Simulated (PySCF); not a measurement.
Can point charges reproduce the dipole moment of TiCp*F3 (`C[c]12->[Ti+]345([F])([F])([F])<-[c]1(C)[c]->3(C)[c-]->4(C)[c]->52C`)?

Coordinates (PBE0-D3(BJ)/def2-SVP, Å) and charges (e) from the PBE0/pcSseg-1 (pcSseg-2 on Ti) density (PySCF):

```csv
atom,x,y,z,Mulliken,IAO,Hirshfeld,ESP-fitted
Ti1,-0.044,0.147,-1.617,+1.2679,+1.5494,+0.6046,+1.2193
C2,-1.566,-2.227,0.194,-0.0970,-0.4199,-0.1074,-0.5006
C3,-0.716,-1.007,0.314,-0.3266,-0.0619,-0.0169,-0.0265
C4,0.712,-1.015,0.267,-0.3527,-0.0696,-0.0188,-0.0206
C5,1.538,-2.244,0.082,-0.0947,-0.4200,-0.1051,-0.4935
C6,1.167,0.327,0.386,-0.2935,-0.0508,-0.0144,+0.1140
C7,2.579,0.806,0.373,-0.0981,-0.4190,-0.1101,-0.5038
C8,0.019,1.167,0.470,-0.3782,-0.0778,-0.0224,-0.0744
C9,0.017,2.657,0.548,-0.0861,-0.4217,-0.1031,-0.5007
C10,-1.144,0.341,0.449,-0.2982,-0.0537,-0.0150,+0.1272
C11,-2.544,0.847,0.507,-0.0965,-0.4190,-0.1091,-0.5146
H12,-1.396,-2.906,1.045,+0.1366,+0.1512,+0.0487,+0.1660
H13,-1.327,-2.776,-0.729,+0.1490,+0.1629,+0.0470,+0.1645
H14,-2.634,-1.977,0.171,+0.1223,+0.1466,+0.0498,+0.1553
H15,2.597,-2.003,-0.082,+0.1246,+0.1478,+0.0508,+0.1519
H16,1.186,-2.823,-0.785,+0.1448,+0.1609,+0.0503,+0.1615
H17,1.476,-2.897,0.967,+0.1393,+0.1519,+0.0493,+0.1659
H18,2.747,1.503,-0.461,+0.1533,+0.1635,+0.0447,+0.1606
H19,2.824,1.323,1.313,+0.1368,+0.1514,+0.0483,+0.1538
H20,3.284,-0.027,0.253,+0.1221,+0.1474,+0.0495,+0.1559
H21,0.975,3.078,0.213,+0.1269,+0.1523,+0.0532,+0.1615
H22,-0.154,2.998,1.583,+0.1427,+0.1527,+0.0497,+0.1682
H23,-0.779,3.088,-0.077,+0.1373,+0.1565,+0.0530,+0.1589
H24,-2.718,1.595,-0.281,+0.1502,+0.1633,+0.0450,+0.1640
H25,-2.749,1.320,1.481,+0.1364,+0.1512,+0.0485,+0.1576
H26,-3.274,0.039,0.365,+0.1210,+0.1467,+0.0496,+0.1552
F27,1.419,0.863,-2.303,-0.3925,-0.4778,-0.2399,-0.4077
F28,-1.369,1.174,-2.182,-0.3964,-0.4804,-0.2402,-0.4102
F29,-0.245,-1.412,-2.435,-0.4007,-0.4841,-0.2409,-0.4085
```

Q: Compute μ = Σ q r for each scheme (1 e·Å = 4.803 D) and compare with the dipole of the full density.

A: The full density gives (0.13, -0.30, 4.02) D, 4.04 D in size; dipole vectors point from the negative to the positive end.

```csv
scheme,μx,μy,μz,size (D),share of the full size (%),angle to the full dipole (°)
Mulliken,0.07,-0.02,2.72,2.72,67,4
IAO,0.12,-0.23,3.43,3.44,85,1
Hirshfeld,0.13,-0.25,3.45,3.46,86,0
ESP-fitted,0.13,-0.31,4.08,4.09,101,0
```

Q: Which set comes closest?

A: Length of the difference vector: ESP-fitted 0.06 D, Hirshfeld 0.58 D, IAO 0.59 D, Mulliken 1.34 D. Closest: ESP-fitted. 

Q: What is left for the Hirshfeld atoms' own dipoles?

A: The shares of the density sum to the whole, so what Σ q r misses lies in dipoles about the nuclei. The atomic dipoles sum to (0.13, -0.30, 4.02) − (0.13, -0.25, 3.45) = (0.00, -0.05, 0.57) D, 0.58 D in size.

Q: With the origin at the mean of the coordinates, (-0.004, -0.001, 0.001) Å, which are the largest single terms, by size, of the IAO dipole along the direction of the full one?

A: Ti1 -12.09, F29 +5.42, F28 +5.32, F27 +5.31, H22 +0.99 D; all 29 atoms together +3.44 D. The single terms depend on the origin, their sum doesn't.

Q: Give the size of the full dipole in other units.

A: 4.04 D = 1.588 au = 0.840 e·Å = 13.46 × 10⁻³⁰ C·m.

Isolated species at its PBE0-D3(BJ)/def2-SVP geometry, gas phase.

Time and hardware: the PBE0/pcSseg-1 Ti:pcSseg-2 NMR shielding run behind this (29 atoms in its input) needed 7.3 min (wall time) on 2 threads of Intel Xeon at 2.5 GHz, with a peak memory of 3.3 GiB. The host was shared with other jobs.
